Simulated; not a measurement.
A nudged elastic band was laid between two geometries of AlH₇O₂Si₂ (12 atoms, charge 0, multiplicity 1).

Computed with an electronic-structure code, RKS PBE0-D4/6-31G*.

* movable images: 9
* climbing image: yes
* spring: 5.0 eV/Å²
* optimiser: quadratic models (default)
* start path: through a guess of the saddle point
* force threshold: 0.05 eV/Å
* iteration limit: 51
* end points: relaxed

Initial state:

```xyz
12
Properties=species:S:1:pos:R:3
Al 0.375 -0.087 -0.191
O 0.478 -0.086 1.505
Si -0.196 -0.365 2.978
H -1.403 -1.236 2.861
H 0.789 -1.042 3.865
H -0.609 0.920 3.609
H 1.587 0.420 -1.051
O -1.040 -0.639 -0.947
Si -2.540 -1.300 -1.041
H -2.623 -2.553 -0.236
H -3.566 -0.347 -0.528
H -2.862 -1.625 -2.458
```

Final state:

```xyz
12
Properties=species:S:1:pos:R:3
Al 0.343 0.089 -1.015
O 0.932 0.059 0.915
Si -0.262 -0.600 2.008
H -0.516 -2.054 1.903
H 0.575 -0.458 3.250
H -1.448 0.246 2.274
H 1.772 0.328 1.312
O -1.082 -0.600 -0.115
Si -2.621 -1.111 -0.469
H -3.121 -1.927 0.674
H -3.548 0.038 -0.670
H -2.634 -1.952 -1.700
```

**Question.** Which bonds break or form, and what moves?

**Answer.** Bonds broken: Al1–H7. Bonds formed: O2–H7.

**Question.** Give the energies along the band, and the barrier.

**Answer.** The run converged. The highest image is number 6 of 0 to 10, 3.01 eV above the first end and 1.39 eV above the last; the last end lies 1.62 eV above the first. Neighbouring images differ by up to 2.4 eV, so the band resolves the path poorly. A vibrational analysis at the climbing image gives one clearly imaginary mode, 1490i cm⁻¹: a first-order saddle point. The orbitals stay closed-shell, which can raise the energy where a bond breaks towards radicals; this wasn't checked here.

```
image  path coordinate (Å)  energy (eV)  Al1–H7 (Å)  O2–H7 (Å)
    0                 0.00         0.00        1.57       2.83
    1                 1.00         0.00        1.57       2.83
    2                 2.00         0.00        1.57       2.83
    3                 3.00         0.01        1.57       2.83
    4                 4.00         0.01        1.57       2.83
    5                 4.99         0.60        1.56       2.33
    6                 5.99         3.01        1.73       1.33
    7                 7.15         1.87        2.57       0.97
    8                 8.32         1.76        2.65       0.97
    9                 9.48         1.65        2.72       0.97
   10                10.65         1.62        2.74       0.97
```

**Question.** What is the geometry of the highest image?

**Answer.** 
```xyz
12
Properties=species:S:1:pos:R:3:forces:R:3
Al 0.086 -0.359 -0.427 0.00 0.02 0.01
O 0.453 -0.137 1.372 -0.01 -0.03 0.00
Si 0.371 -0.403 3.040 0.00 0.01 0.00
H 0.552 -1.848 3.345 0.00 0.00 0.00
H 1.455 0.374 3.693 0.00 0.00 0.00
H -0.952 0.048 3.546 0.00 0.00 0.00
H 1.502 -0.184 0.553 0.00 0.01 -0.01
O -1.559 -0.630 -0.784 0.01 -0.02 -0.01
Si -3.026 -1.089 -1.358 0.00 0.00 0.01
H -3.597 -2.179 -0.515 0.00 0.00 0.00
H -3.974 0.061 -1.342 0.00 0.00 0.00
H -2.922 -1.595 -2.757 0.00 0.01 0.00
```

Time of the run: 15 min on 2 threads of Arm Neoverse V1, with other jobs on the host, peak memory 0.23 GiB.
